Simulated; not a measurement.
The numbers below are computed, except where a source is named.
All-electron atom: Zn4+ in [Ar] 3d7.5 4d0.5 (fractional occupations, a model configuration). Code: a radial shooting solver on a logarithmic mesh with Libxc functionals. Model: scalar-relativistic Kohn-Sham, AM05, spin-polarised, spherical densities, point nucleus; open shells are filled with parallel spins first.

Local quantities along the radius. ELF = 1/(1 + alpha^2) is the electron localisation function; alpha = (tau - tau_W)/tau_unif compares the Pauli kinetic energy density with that of the uniform gas (summed over spins). tau is taken from the large components.

```
   r/bohr * ELF (the largest magnitude, 1, reaches the edge; | marks zero)
   0.0022 |                                                      *
 0.002888 |                                                      *
 0.003791 |                                                      *
 0.004976 |                                                      *
 0.006531 |                                                      *
 0.008573 |                                                      *
  0.01125 |                                                      *
  0.01465 |                                                      *
  0.01923 |                                                      *
  0.02525 |                                                     *
  0.03314 |                                                    *
  0.04349 |                                             *
  0.05709 |                           *
  0.07494 |               *
  0.09836 |                    *
   0.1291 |                                    *
   0.1695 |                                           *
   0.2224 |                                      *
    0.292 |                *
   0.3832 |             *
    0.503 |                                  *
   0.6603 |                                          *
   0.8667 |                                      *
    1.128 |                       *
    1.481 |    *
    1.944 |*
    2.552 |*
     3.35 |*
    4.397 *
    5.771 *
    7.575 *
```

On this mesh the ELF has minima near r = 0.075, 0.33 bohr, which separate the shells, and maxima near 0.17 (0.80), 0.66 (0.78).

The run behind this took 0.18 s (wall time) on one thread (processor not recorded).
